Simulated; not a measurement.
Values are calculated unless marked as measured or tabulated.
Correlation energies from several functionals, in hartree. Species: Zn [Ar] 3d10 4s2; Tc [Kr] 4d5 5s2; Cr [Ar] 3d5 4s1; P11+ [He] 2s2; Tc2+ [Kr] 4d5. Level of theory: non-relativistic Kohn-Sham, LDA (Slater exchange, Perdew-Wang correlation), spin-polarised, spherical densities, point nucleus (a radial shooting solver on a logarithmic mesh with Libxc functionals). Every spin shell is full or empty, so the densities are truly spherical. Functionals are evaluated on that one density, not self-consistently.

| functional | Zn | Tc | Cr | P11+ | Tc2+ |
|---|---|---|---|---|---|
| PW92 | -2.6528 | -3.9376 | -1.9370 | -0.38041 | -3.8591 |
| VWN5 | -2.6652 | -3.9556 | -1.9468 | -0.38218 | -3.8771 |
| PZ | -2.6488 | -3.9301 | -1.9269 | -0.37996 | -3.8511 |
| Chachiyo | -2.6118 | -3.8785 | -1.9002 | -0.37507 | -3.8023 |
| PBE | -1.4005 | -2.1452 | -0.98272 | -0.10748 | -2.1057 |
| P86 | -1.5946 | -2.4439 | -1.1160 | -0.17257 | -2.3843 |
| AM05 | -2.4414 | -3.6543 | -1.7751 | -0.33391 | -3.5862 |
| OP (B88) | -1.3756 | -2.0041 | -0.96771 | -0.15362 | -1.9607 |
| TPSS | -1.4048 | -2.1473 | -0.98279 | -0.10959 | -2.1058 |
| revTPSS | -1.4290 | -2.1781 | -1.0016 | -0.11341 | -2.1318 |
| SCAN | -1.4257 | -2.1618 | -0.99240 | -0.11280 | -2.0990 |
| r2SCAN | -1.4347 | -2.1790 | -1.0012 | -0.11322 | -2.1140 |
| Tao-Mo | -1.3356 | -2.0628 | -0.92340 | -0.085878 | -2.0246 |

Cost: 5 timed runs behind this needed 0.07 to 0.2 s of wall time each (median 0.18 s), on one thread (processor not recorded).
